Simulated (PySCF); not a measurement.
Compound: C5H8F2O.
Structure used (GFN2-xTB), in Å, numbered top down from 1:
```
atom  x, y, z in Å
F1     1.815    1.700    0.747
C2     0.916    0.980   -0.003
C3    -0.456    0.951    0.657
C4    -1.373    0.087   -0.209
C5    -0.746   -1.294   -0.392
O6     0.568   -1.212   -0.946
C7     1.431   -0.457   -0.193
F8     1.609   -1.037    1.049
H9     0.877    1.461   -0.989
H10   -0.354    0.519    1.655
H11   -0.843    1.965    0.758
H12   -1.503    0.557   -1.186
H13   -2.351   -0.018    0.259
H14   -0.699   -1.818    0.570
H15   -1.309   -1.899   -1.104
H16    2.412   -0.476   -0.684
```

PySCF, density fitting, gas phase, GFN2-xTB geometry. The standard run uses grid level 2 after a coarse-grid start, the def2-universal JK fitting basis (with tight functions added where the orbital basis needs them), an energy threshold of 1e-9 Eh and DIIS. The changed runs have no coarse-grid stage.

Standard PBE0/def2-SVPD: E = -469.439152 Eh, HOMO -8.168 eV, LUMO 0.547 eV, dipole 2.881 D, 13 cycles (coarse-grid cycles included). What changes at PBE0/def2-SVPD with: fitting basis def2-qzvpp-jkfit?

E = -469.439159 Eh (-0.007 mEh), HOMO -8.168 eV (0.000), LUMO 0.548 eV (+0.001), dipole 2.881 D (0.000), 10 SCF cycles. The result matches the standard run within 0.02 mEh and 0.003 eV.

The cycles:
```
cycle   1  E = -469.3357140131  dE =  1.060e+00  |g| = 7.570e-01  |ddm| = 5.422e+00
cycle   2  E = -469.2349862995  dE =  1.007e-01  |g| = 1.095e+00  |ddm| = 2.009e+00
cycle   3  E = -469.4381164850  dE = -2.031e-01  |g| = 6.980e-02  |ddm| = 1.169e+00
cycle   4  E = -469.4388835331  dE = -7.670e-04  |g| = 3.349e-02  |ddm| = 1.161e-01
cycle   5  E = -469.4391500757  dE = -2.665e-04  |g| = 6.480e-03  |ddm| = 5.356e-02
cycle   6  E = -469.4391579699  dE = -7.894e-06  |g| = 2.339e-03  |ddm| = 1.335e-02
cycle   7  E = -469.4391588506  dE = -8.807e-07  |g| = 3.462e-04  |ddm| = 2.303e-03
cycle   8  E = -469.4391588708  dE = -2.014e-08  |g| = 9.808e-05  |ddm| = 6.916e-04
cycle   9  E = -469.4391588724  dE = -1.604e-09  |g| = 4.320e-05  |ddm| = 1.804e-04
cycle  10  E = -469.4391588727  dE = -3.673e-10  |g| = 9.845e-06  |ddm| = 6.104e-05
```

Run times: of two timed runs behind this (TDDFT PBE0/def2-SVPD; inputs of 16 atoms), the shorter took 44 s of wall time and the longer 52 s, on one thread of Arm Neoverse V1. The hosts were shared with other jobs, which can slow a run.
